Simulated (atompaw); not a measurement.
**Building the PAW (atompaw) potential for Np (LDA (PW92), scalar-relativistic).**

- Element: neptunium
- Generator: atompaw 4.2.0.5
- Type: PAW
- Functional: LDA (PW92)
- Relativity: scalar-relativistic
- Frozen core: [Xe] 4f14 5d10
- Valence charge: 15
- Reference configuration: 5f4 6s2 6p6 6d2 7s1 7p0
- Partial waves: 6s (bound): rc 2.60 bohr; 7s (bound): rc 2.30 bohr; 6p (bound): rc 2.15 bohr; 7p (bound, empty): rc 3.00 bohr; 6d (bound): rc 3.00 bohr; 6d channel at 3.3 Ry: rc 3.00 bohr; 5f (bound): rc 3.00 bohr; 5f channel at 0.5 Ry: rc 1.20 bohr
- Local potential: troulliermartins scheme with l = 4 at 1 Ry, radius 2.65 bohr
- Core correction: smooth core density matched at 1.90 bohr
- Augmentation charge: sinc compensation charge, radius 2.85 bohr; PAW radius 3.00 bohr; waves and projectors: custom polynom vanderbiltortho

(1) Estimate the cutoffs (Ry, on a coarse ladder) from which the occupation-weighted sum of valence levels, in a spherical-Bessel basis at the reference potential, stays within 10 and 1 mRy of its value at 400 Ry.

(2) What does a ghost test show?

(3) Is the overlap operator S = 1 + Σ q|β⟩⟨β| positive definite (Bessel basis up to 400 Ry)?

Answers

(1) 15 Ry and 25 Ry.

(2) Ghost state, extra bound levels that the all-electron valence spectrum of the same l lacks: s at -198.7 eV. A true bound ghost makes a file unfit for plane-wave use.

(3) Yes: its lowest eigenvalue is 0.11 (s channel).

The atompaw run behind this took 11 s on one thread (processor not recorded).
